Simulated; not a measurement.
A set of 12 reactions (ligand exchange), with CCSD(T)/CBS values in kJ/mol:

```json
{"reaction": "`[SiH3][O][Sn][Br]` + HBr → `[Br][Sn][Br]` + `O[SiH3]`", "ΔE": "-52.7"}
{"reaction": "`CS[SiH2]N` + CH₃OH → `CO[SiH2]N` + CH₃SH", "ΔE": "-42.2"}
{"reaction": "`C[Se][SiH2]F` + `[NH2][AlH2]` → `F[SiH2][NH][AlH2]` + `C[SeH]`", "ΔE": "-18.9"}
{"reaction": "`[BH2][Al]([CH3])[SiH2]F` + `N=C=N` → `BN=C=N` + `[CH3][AlH][SiH2]F`", "ΔE": "-141.5"}
{"reaction": "`[BH2][Al]([CH3])[SiH2]F` + `C[Si](O)(F)S` → `BO[Si](C)(F)S` + `[CH3][AlH][SiH2]F`", "ΔE": "-162.1"}
{"reaction": "`BN([SiH2]C)[Si](C)(C)C` + `CN(C)N` → `CN(C)N[Si](C)(C)C` + `BN[SiH2]C`", "ΔE": "0.8"}
{"reaction": "`C[Se][SiH2]F` + `C[SeH]` → `C[Se][Se]C` + `F[SiH3]`", "ΔE": "34.8"}
{"reaction": "`[SiH3][GeH2][SiH2]Cl` + NH₃ → `[NH2][GeH2][SiH2]Cl` + SiH₄", "ΔE": "34.6"}
{"reaction": "`CCBCF` + `C[SeH]` → `C[Se]BCF` + `CC`", "ΔE": "-87.3"}
{"reaction": "`O[SiH](S)P[SiH3]` + HCl → `O[SiH](S)Cl` + `[SiH3]P`", "ΔE": "-69.7"}
{"reaction": "`CC(C)(C)C[Si](F)(F)F` + H₂Se → `F[Si](F)(F)[SeH]` + `CC(C)(C)C`", "ΔE": "-49.2"}
{"reaction": "`F[CH2][GaH][I]` + NH₃ → `[NH2][GaH][CH2]F` + HI", "ΔE": "94.4"}
```

Isolated molecules relaxed with PBE0-D4/def2-TZVP; ΔE leaves out vibrations. CCSD(T)/CBS is the MP2 limit (def2-TZVPP, def2-QZVPP) plus CCSD(T) − MP2 in def2-TZVPP, frozen cores. This one scheme is used for every species. Functionals use def2-TZVPP. B3LYP here is the variant with VWN-RPA as its local correlation; programs differ in this. Elements past krypton have def2 core potentials. For Br, Ga, Ge, I, Se, Sn outer-core shells are correlated without core-valence functions, which leaves a few kJ/mol of doubt a bond. Scalar relativity is left out up to krypton. Each species was taken in one conformer, which may not be the lowest.

Task: Give the mean, mean absolute and largest difference (level minus CCSD(T)/CBS, kJ/mol) for: B3LYP-D4, ωB97X-V, B2PLYP, PBE, r2SCAN, PBE0, HF/def2-TZVPP, SCS-MP2/def2-TZVPP, CCSD/def2-TZVPP, CCSD(T)/def2-TZVPP, SCS-MP2/def2-QZVPP, HF/CBS(def2), MP2/CBS(def2), CCSD/CBS(def2). (An estimate is asked.)

Result: the program gave:
```
             level  mean  mean absolute  largest
          B3LYP-D4  -2.4            4.1    -11.0
           ωB97X-V  -0.5            2.9      8.7
            B2PLYP  -5.0            5.4    -10.8
               PBE   0.7            6.0     12.3
            r2SCAN  -1.0            3.1     -7.0
              PBE0   0.4            5.5    -14.7
     HF/def2-TZVPP  -9.1           13.8    -29.3
SCS-MP2/def2-TZVPP  -4.1            4.8    -13.1
   CCSD/def2-TZVPP  -1.6            3.9     -7.1
CCSD(T)/def2-TZVPP  -0.8            2.6     -5.6
SCS-MP2/def2-QZVPP  -3.8            4.3    -10.7
      HF/CBS(def2)  -9.6           14.1    -29.9
     MP2/CBS(def2)  -1.7            3.8    -10.8
    CCSD/CBS(def2)  -0.8            1.9     -4.8
```

The largest T1 diagnostic in the set is 0.017, for `N=C=N` (customary mark 0.02).

CCSD(T)/CBS is a level of theory with its own doubt, and the functionals carry their triple-zeta basis error, so these figures describe this set and don't rank the functionals.

Wall-clock times of runs on species here (2 to 24 atoms): PBE0-D4/def2-TZVPP single point (42 runs), 0.2 to 15 s each on 2 to 5 threads, plus one NVIDIA H100 GPU for 5 of the runs; B3LYP-D4/def2-TZVPP single point (42 runs), 0.25 to 22 s each on 2 to 5 threads, plus one NVIDIA H100 GPU for 5 of the runs; CCSD(T)/def2-QZVPP single point (16 runs), 0.95 s to 4.8 min each on 2 to 4 threads, plus one NVIDIA H100 GPU for 4 of the runs; MP2/def2-QZVPP single point (26 runs), 3.5 to 45 s each on 2 to 5 threads, plus one NVIDIA H100 GPU for 5 of the runs; CCSD(T)/def2-TZVPP single point (42 runs), 0.25 s to 4.8 min each on 2 to 5 threads, plus one NVIDIA H100 GPU for 8 of the runs; PBE0-D4/def2-TZVP vibrational analysis (32 runs), 1.5 s to 4.1 min each on 2 to 4 threads. They ran on various AMD EPYC, Arm Neoverse and Intel Xeon processors (where recorded). Some hosts and some GPUs were shared, so the times are rough. The program was a development build.
